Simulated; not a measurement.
Geometry optimisation, DFT PBE, scalar-relativistic, plane waves, PAW.

Input file:

```yaml
crystal:
  lattice:
    - [7.53, 0.0, 0.0]
    - [-3.765, 6.521171, 0.0]
    - [0.0, 0.0, 13.0]
  atoms:
    - { symbol: B, position: [0.0, 0.0, 0.07692308] }
    - { symbol: "N", position: [0.22222222, 0.11111112, 0.07692308] }
    - { symbol: B, position: [1.0e-08, 0.33333335, 0.07692308] }
    - { symbol: "N", position: [0.22222223, 0.44444446, 0.07692308] }
    - { symbol: B, position: [1.0e-08, 0.6666667, 0.07692308] }
    - { symbol: "N", position: [0.22222224, 0.77777781, 0.07692308] }
    - { symbol: B, position: [0.33333333, 0.0, 0.07692308] }
    - { symbol: "N", position: [0.55555556, 0.11111112, 0.07692308] }
    - { symbol: B, position: [0.33333334, 0.33333335, 0.07692308] }
    - { symbol: "N", position: [0.55555557, 0.44444446, 0.07692308] }
    - { symbol: B, position: [0.33333335, 0.6666667, 0.07692308] }
    - { symbol: "N", position: [0.55555557, 0.77777781, 0.07692308] }
    - { symbol: B, position: [0.66666667, 0.0, 0.07692308] }
    - { symbol: "N", position: [0.88888889, 0.11111112, 0.07692308] }
    - { symbol: B, position: [0.66666667, 0.33333335, 0.07692308] }
    - { symbol: "N", position: [0.8888889, 0.44444446, 0.07692308] }
    - { symbol: B, position: [0.66666668, 0.6666667, 0.07692308] }
    - { symbol: "N", position: [0.88888891, 0.77777781, 0.07692308] }
    - { symbol: Cl, position: [0.37037038, 0.29629631, 0.21923077] }
    - { symbol: H, position: [0.51851853, 0.70370374, 0.14769231] }
basis:
  ecutwfc: 420.0
kpoints:
  mp_grid: { grid: [2, 2, 1] }
hamiltonian:
  xc: pbe
scf:
  occupations: { method: gaussian, width: 0.02 }
  lower_state_search: "off"
relax:
  f_tol: 0.03
  max_steps: 60
  adjacent_minimum: "off"
```

Launched with:

```bash
$ dft run input.yaml --threads 1 --pin off --max-ram 3072MiB --backend cpu --events-out ev --progress --plain --runs-dir out
```

Q: Where does it end, and by what steps?

A: The forces met the threshold. Limits of this set-up: slab without dipole correction, no dispersion correction for a molecule that may bind weakly. After 8 steps the energy has fallen by 4.414 eV; Cl19 moved furthest, 0.78 Å.

```json
{"step": "0", "energy less start (eV)": "0.0000", "largest force component (eV/Å)": "7.566", "accepted": "yes"}
{"step": "1", "energy less start (eV)": "-2.6850", "largest force component (eV/Å)": "3.272", "accepted": "yes"}
{"step": "2", "energy less start (eV)": "-3.8601", "largest force component (eV/Å)": "0.904", "accepted": "yes"}
{"step": "3", "energy less start (eV)": "-4.2068", "largest force component (eV/Å)": "1.146", "accepted": "yes"}
{"step": "4", "energy less start (eV)": "-4.3785", "largest force component (eV/Å)": "0.718", "accepted": "yes"}
{"step": "5", "energy less start (eV)": "-4.4037", "largest force component (eV/Å)": "0.326", "accepted": "yes"}
{"step": "6", "energy less start (eV)": "-4.4130", "largest force component (eV/Å)": "0.063", "accepted": "yes"}
{"step": "7", "energy less start (eV)": "-4.4135", "largest force component (eV/Å)": "0.048", "accepted": "yes"}
{"step": "8", "energy less start (eV)": "-4.4136", "largest force component (eV/Å)": "0.009", "accepted": "yes"}
```

```xyz
20
Lattice="7.5300 0.0000 0.0000 -3.7650 6.5212 0.0000 0.0000 0.0000 13.0000" Properties=species:S:1:pos:R:3
B 0.038 -0.033 0.939
N 1.276 0.674 1.026
B -1.232 2.142 0.855
N 0.009 2.863 0.907
B -2.489 4.304 0.776
N -1.235 5.035 0.815
B 2.514 -0.033 0.939
N 3.789 0.685 0.954
B 1.276 2.148 1.349
N 2.543 2.863 0.907
B -0.035 4.267 0.939
N 1.276 5.017 1.295
B 5.041 0.015 1.045
N 6.293 0.685 0.954
B 3.783 2.142 0.855
N 5.041 2.858 0.766
B 2.587 4.267 0.939
N 3.787 5.035 0.815
Cl 1.276 2.365 3.367
H 1.276 4.871 2.331
```

Time of the run: 44 s on 1 thread of Intel(R) Xeon(R) Platinum 8488C (Sapphire Rapids), with other jobs on the host, peak memory 0.79 GiB.
